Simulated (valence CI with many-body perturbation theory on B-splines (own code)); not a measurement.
## E1 transitions of No²⁰⁺

Calculated by configuration interaction combined with many-body perturbation theory (CI+MBPT): four valence electrons over a frozen Dirac-Fock core [Xe] 4f14 5d10, radial functions for each j: 8 s, 8 p, 9 d, 9 f, 6 g, 3 h, 2 i, with the one-electron correlation potential Σ1, the two-electron term Σ2, the three-electron term Σ3, Breit, model QED; selected CI, second order for the rest, scaled by the run's own slope (own B-spline code, finite nucleus).

No measured levels were compared; by estimate terms of the open shell hold to a few per cent of their energy, and close levels can change places; configurations with another count of f electrons can be misplaced by thousands of cm⁻¹. Core correlation moves these levels by up to 16000 cm⁻¹, and in measured spectra 5 to 20 % of such shifts remained as error; rates that hang on mixing are uncertain with them.

Lines 151 to 200 of 204 in falling wavelength, among levels below 232300 cm⁻¹, chosen from the strongest by gf and those to the six lowest levels. Wavelengths and rates use the calculated energies, so an error of 2000 cm⁻¹ moves a line at 55.28 nm by 1.1 % and its rate by three times that or more. Electric multipoles are in the length gauge, E1 and E2 with the static RPA response of the core. Weak lines are less certain than strong ones. Lines between different terms over intervals too small for the method are left out, as are lines whose strength nearly cancels. Where a level lies close to another of its J and parity, the split of strength between their lines is uncertain. The highest levels of a list are the least certain.

Levels are named by their leading jj configuration (3d3/2^4 stands for four electrons in 3d with j = 3/2), which in mixed levels can hold well under half, so a name can repeat and another be missing. Letters in brackets count levels of one name in rising energy.

| λ vac (nm) | Upper | Lower | A (s⁻¹) | log gf | Branch % |
| --- | --- | --- | --- | --- | --- |
| 55.28 | (5f5/2 5f7/2^2 6s) J=1 [a] | (5f5/2^2 6s^2) J=0 | 1.72e+06 | -3.63 | 17.1 |
| 55.02 | (5f5/2 5f7/2^2 6s) J=5 [a] | (5f5/2 5f7/2 6s^2) J=5 | 1.09e+06 | -3.26 | 42.4 |
| 54.92 | (5f5/2^2 5f7/2 6s) J=3 [b] | (5f5/2^2 6s^2) J=2 | 1.55e+04 | -5.31 | 0.4 |
| 54.83 | (5f5/2^2 5f7/2 6s) J=5 [b] | (5f5/2^2 6s^2) J=4 | 3.30e+05 | -3.79 | 16.1 |
| 54.83 | (5f5/2 5f7/2^2 6s) J=3 [a] | (5f5/2 5f7/2 6s^2) J=3 | 8.73e+05 | -3.56 | 11.7 |
| 54.75 | (5f5/2 5f7/2^2 6s) J=3 [a] | (5f5/2 5f7/2 6s^2) J=4 | 7.55e+02 | -6.62 | 0.0 |
| 54.52 | (5f5/2^2 5f7/2 6s) J=4 [d] | (5f5/2 5f7/2 6s^2) J=5 | 1.97e+06 | -3.10 | 19.1 |
| 54.51 | (5f5/2 5f7/2^2 6s) J=2 [a] | (5f5/2 5f7/2 6s^2) J=3 | 2.14e+06 | -3.32 | 22.1 |
| 54.38 | (5f5/2 5f7/2^2 6s) J=7 [b] | (5f5/2 5f7/2 6s^2) J=6 | 9.24e+06 | -2.21 | 76.4 |
| 54.21 | (5f5/2 5f7/2^2 6s) J=4 [a] | (5f5/2 5f7/2 6s^2) J=5 | 1.97e+05 | -4.11 | 5.7 |
| 54.00 | (5f5/2 5f7/2^2 6s) J=4 [b] | (5f5/2 5f7/2 6s^2) J=3 | 8.84e+04 | -4.46 | 2.6 |
| 53.92 | (5f5/2 5f7/2^2 6s) J=4 [b] | (5f5/2 5f7/2 6s^2) J=4 | 3.20e+05 | -3.90 | 9.4 |
| 53.73 | (5f5/2^2 5f7/2 6s) J=3 [c] | (5f5/2^2 6s^2) J=2 | 9.42e+05 | -3.54 | 21.9 |
| 53.36 | (5f5/2 5f7/2^2 6s) J=5 [b] | (5f5/2 5f7/2 6s^2) J=4 | 2.40e+06 | -2.95 | 70.5 |
| 53.29 | (5f5/2^2 5f7/2 6s) J=4 [b] | (5f5/2^2 6s^2) J=4 | 9.29e+05 | -3.45 | 41.2 |
| 53.27 | (5f5/2 5f7/2^2 6s) J=4 [c] | (5f5/2 5f7/2 6s^2) J=3 | 3.89e+02 | -6.83 | 0.1 |
| 53.20 | (5f5/2 5f7/2^2 6s) J=4 [c] | (5f5/2 5f7/2 6s^2) J=4 | 6.76e+04 | -4.59 | 12.6 |
| 52.97 | (5f5/2 5f7/2^2 6s) J=6 [b] | (5f5/2 5f7/2 6s^2) J=5 | 1.07e+06 | -3.23 | 40.9 |
| 52.80 | (5f5/2 5f7/2^2 6s) J=1 [b] | (5f5/2^2 6s^2) J=0 | 3.79e+06 | -3.32 | 30.2 |
| 52.79 | (5f5/2^2 5f7/2 6s) J=2 [c] | (5f5/2^2 6s^2) J=2 | 2.82e+05 | -4.23 | 5.8 |
| 52.55 | (5f5/2^2 5f7/2 6s) J=1 [b] | (5f5/2^2 6s^2) J=2 | 4.96e+04 | -5.21 | 0.9 |
| 52.34 | (5f5/2 5f7/2^2 6s) J=3 [b] | (5f5/2 5f7/2 6s^2) J=3 | 4.00e+05 | -3.94 | 7.0 |
| 52.27 | (5f5/2 5f7/2^2 6s) J=3 [b] | (5f5/2 5f7/2 6s^2) J=4 | 1.03e+06 | -3.53 | 18.0 |
| 52.25 | (5f5/2^2 5f7/2 6s) J=4 [c] | (5f5/2^2 6s^2) J=4 | 2.86e+05 | -3.98 | 17.2 |
| 52.10 | (5f5/2 5f7/2^2 6s) J=4 [b] | (5f5/2 5f7/2 6s^2) J=5 | 2.48e+05 | -4.04 | 7.3 |
| 51.88 | (5f5/2 5f7/2^2 6s) J=5 [c] | (5f5/2 5f7/2 6s^2) J=4 | 2.76e+05 | -3.91 | 3.2 |
| 51.81 | (5f5/2^2 5f7/2 6s) J=3 [b] | (5f5/2^2 6s^2) J=4 | 1.15e+05 | -4.49 | 3.2 |
| 51.57 | (5f5/2 5f7/2^2 6s) J=5 [b] | (5f5/2 5f7/2 6s^2) J=5 | 2.77e+04 | -4.92 | 0.8 |
| 51.42 | (5f5/2 5f7/2^2 6s) J=4 [c] | (5f5/2 5f7/2 6s^2) J=5 | 1.73e+05 | -4.21 | 32.2 |
| 51.39 | (5f5/2 5f7/2^2 6s) J=2 [b] | (5f5/2 5f7/2 6s^2) J=3 | 2.66e+06 | -3.28 | 23.6 |
| 51.09 | (5f5/2^2 5f7/2 6s) J=3 [d] | (5f5/2^2 6s^2) J=2 | 2.28e+06 | -3.20 | 54.4 |
| 51.01 | (5f5/2 5f7/2^2 6s) J=6 [c] | (5f5/2 5f7/2 6s^2) J=5 | 7.72e+06 | -2.41 | 87.3 |
| 50.75 | (5f5/2^2 5f7/2 6s) J=3 [c] | (5f5/2^2 6s^2) J=4 | 3.03e+05 | -4.09 | 7.0 |
| 50.48 | (5f5/2^2 5f7/2 6s) J=1 [c] | (5f5/2^2 6s^2) J=2 | 1.57e+07 | -2.74 | 81.6 |
| 50.39 | (5f5/2^2 5f7/2 6s) J=2 [d] | (5f5/2^2 6s^2) J=2 | 9.74e+05 | -3.73 | 29.7 |
| 50.39 | (5f5/2^2 5f7/2 6s) J=5 [c] | (5f5/2^2 6s^2) J=4 | 1.40e+06 | -3.23 | 25.6 |
| 50.19 | (5f5/2 5f7/2^2 6s) J=5 [c] | (5f5/2 5f7/2 6s^2) J=5 | 3.04e+06 | -2.90 | 35.4 |
| 48.39 | (5f5/2^2 5f7/2 6s) J=3 [d] | (5f5/2^2 6s^2) J=4 | 5.20e+05 | -3.89 | 12.4 |
| 48.24 | (5f5/2 5f7/2^2 6s) J=3 [a] | (5f5/2^2 6s^2) J=2 | 2.45e+06 | -3.22 | 32.7 |
| 48.24 | (5f5/2^2 5f7/2 6s) J=5 [d] | (5f5/2^2 6s^2) J=4 | 1.47e+06 | -3.25 | 22.1 |
| 48.00 | (5f5/2 5f7/2^2 6s) J=2 [a] | (5f5/2^2 6s^2) J=2 | 4.72e+05 | -4.09 | 4.9 |
| 47.43 | (5f5/2 5f7/2^2 6s) J=5 [a] | (5f5/2^2 6s^2) J=4 | 5.57e+05 | -3.68 | 21.6 |
| 47.06 | (5f5/2 5f7/2^2 6s) J=1 [a] | (5f5/2^2 6s^2) J=2 | 3.38e+06 | -3.47 | 33.6 |
| 47.06 | (5f5/2^2 5f7/2 6s) J=4 [d] | (5f5/2^2 6s^2) J=4 | 6.45e+06 | -2.71 | 62.5 |
| 46.84 | (5f5/2 5f7/2^2 6s) J=4 [a] | (5f5/2^2 6s^2) J=4 | 8.56e+05 | -3.60 | 24.8 |
| 46.31 | (5f5/2 5f7/2^2 6s) J=3 [b] | (5f5/2^2 6s^2) J=2 | 2.84e+05 | -4.19 | 5.0 |
| 45.83 | (5f5/2 5f7/2^2 6s) J=3 [a] | (5f5/2^2 6s^2) J=4 | 1.97e+06 | -3.36 | 26.3 |
| 45.56 | (5f5/2 5f7/2^2 6s) J=2 [b] | (5f5/2^2 6s^2) J=2 | 1.77e+06 | -3.56 | 15.6 |
| 45.26 | (5f5/2 5f7/2^2 6s) J=1 [b] | (5f5/2^2 6s^2) J=2 | 4.29e+06 | -3.40 | 34.1 |
| 45.25 | (5f5/2 5f7/2^2 6s) J=4 [b] | (5f5/2^2 6s^2) J=4 | 8.75e+05 | -3.62 | 25.7 |

Timing: the run behind this took 7.6 min of wall time on one thread of Intel Xeon at 2.3 GHz. The host was shared with other jobs, which can slow a run.
